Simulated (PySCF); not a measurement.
# Magnetisability: `[SiH3]C[Si@H]([SiH3])[AsH2]`, CH$_{11}$AsSi$_{3}$

Geometry:
```tsv
atom	x (Å)	y (Å)	z (Å)
Si1	2.663	0.387	-0.404
C2	0.911	-0.149	-0.894
Si3	-0.335	-0.283	0.557
Si4	-2.344	-1.196	-0.198
As5	-0.469	1.826	1.576
H6	3.506	0.487	-1.601
H7	2.599	1.698	0.258
H8	3.239	-0.604	0.509
H9	0.517	0.563	-1.623
H10	0.962	-1.108	-1.408
H11	0.295	-1.195	1.545
H12	-2.999	-0.331	-1.188
H13	-3.305	-1.360	0.899
H14	-2.204	-2.511	-0.831
H15	-1.709	1.426	2.324
H16	-1.337	2.360	0.470
```

Level of theory: PySCF 2.14.0, GIAO HSE06/cc-pVDZ magnetisability, rotational g tensor and spin-rotation constants, non-relativistic, gas phase. Geometry: GFN2-xTB.

The calculation is non-relativistic, which matters for the atoms heavier than Zn.

Q: How diamagnetic is it, and how anisotropic?

A: Isotropic -1772 × 10⁻³⁰ J/T², or -106.7 × 10⁻⁶ cm³/mol; principal values -1801, -1766, -1748 × 10⁻³⁰ J/T², anisotropy 47 × 10⁻³⁰ J/T² (root of half the summed squared differences of the principal values). The susceptibility is in cgs units.

Q: Split it along the inertial axes a, b, c into diamagnetic and paramagnetic parts about the centre of mass, with the quadrupole moment.

A: 
```tsv
axis	χ (10⁻⁶ cm³/mol)	diamagnetic (10⁻⁶ cm³/mol)	paramagnetic (10⁻⁶ cm³/mol)	summed x² of all electrons (Å²)	quadrupole Θ (D Å)
a	-107.2	-1023.4	916.2	279.3	-3.29
b	-106.4	-1322.5	1216.1	208.8	+0.85
c	-106.5	-2070.5	1964.0	32.4	+2.44
```
Anisotropies 2χaa − χbb − χcc = -1.5 and 2χbb − χaa − χcc = +1.0 × 10⁻⁶ cm³/mol. Θ is traceless in Buckingham's convention.

Q: And the rotational g tensor?

A: 
```csv
axis,rotational constant (GHz),g,nuclear part,electronic part
a,1.2611,-0.0101,0.5327,-0.5428
b,1.0362,-0.0099,0.5821,-0.5920
c,0.5987,-0.0059,0.5465,-0.5524
```
Asymmetric top; isotopes 75As, 12C, 1H, 28Si; no vibrational averaging.

Run time: the PySCF run behind this (16 atoms in its input) took 42 s of wall time on one thread of Intel Xeon 6975P-C, with a peak memory of 0.94 GiB. The host was shared with other jobs.
